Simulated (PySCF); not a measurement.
Bonds: Zr1-C2 2.517 Å, Zr1-C3 2.523 Å, Zr1-C4 2.519 Å, Zr1-C5 2.520 Å, Zr1-C6 2.521 Å, Zr1-F12 1.913 Å, Zr1-F13 1.914 Å, Zr1-F14 1.913 Å, C2-C3 1.417 Å, C2-C6 1.418 Å, C3-C4 1.415 Å, C4-C5 1.418 Å, C5-C6 1.415 Å. C2 carries H7; C3 carries H8; C4 carries H9; C5 carries H10; C6 carries H11.

Geometry: PBE0-D3(BJ)/def2-SVP; GIAO shifts from PySCF 2.14.0 with density-fitted response routines, gas phase, scalar relativity only through the core potential, averaged over equivalent atoms.

At PBE0/pcSseg-1 (def2-TZVP on Zr) (201 basis functions, 58 s wall time on 1 thread of an Arm Neoverse V1, shared host):
```json
{"atoms": "C2/C3/C4/C5/C6", "δ (ppm)": "121.2"}
{"atoms": "H7/H8/H9/H10/H11", "δ (ppm)": "6.66"}
{"atoms": "F12/F13/F14", "δ (ppm)": "127.6"}
```

Chemical shifts δ = σref − σ; $^{13}$C (184.41 ppm), $^{1}$H (31.27 ppm) against TMS; $^{19}$F (177.25 ppm) vs CFCl3, all at this level.

What do these become at B3LYP/pcSseg-1 (def2-TZVP on Zr)?

## Answers


```json
{"atoms": "C2/C3/C4/C5/C6", "δ at B3LYP/pcSseg-1 (def2-TZVP on Zr)": "122.0", "change": "+0.8"}
{"atoms": "H7/H8/H9/H10/H11", "δ at B3LYP/pcSseg-1 (def2-TZVP on Zr)": "6.53", "change": "-0.13"}
{"atoms": "F12/F13/F14", "δ at B3LYP/pcSseg-1 (def2-TZVP on Zr)": "131.5", "change": "+3.9"}
```

Shifts are taken against calculated references (same method and geometry level): $^{13}$C (σref 179.24) and $^{1}$H (σref 31.38) against TMS; $^{19}$F (σref 171.94) against CFCl3.

The largest change is at F12/F13/F14 (fluorine bonded to Zr). Cost: 201 basis functions, 53 s wall time on 1 thread of an Arm Neoverse V1, shared host.

Zr is described by an effective core potential, so it has no shielding of its own here; spin–orbit effects on the atoms bonded to it, which can be large, are absent, and the values of these neighbours are rough. Unscaled 19F shifts against computed CFCl3 carry errors that often reach 10 to 50 ppm.
